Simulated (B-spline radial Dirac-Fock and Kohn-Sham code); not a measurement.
Model: Dirac-Fock energy differences between relaxed states, corrected for Breit and QED terms. Program: a B-spline atomic structure program. Free neutral atoms.

Question: Order these X-ray lines by photon energy, lowest first.
A. Cm Lβ7
B. U Lγ3
C. Pt Lγ1
D. Ru Kβ2'
E. Am Lα1
F. Am Lℓ

Answer: F (12369.7 eV), C (12938.7 eV), E (14615.3 eV), A (18580.2 eV), B (20712.8 eV), D (22071.9 eV).

Values without a named source are computed, but for edge energies of neutral atoms, which are taken from tables.
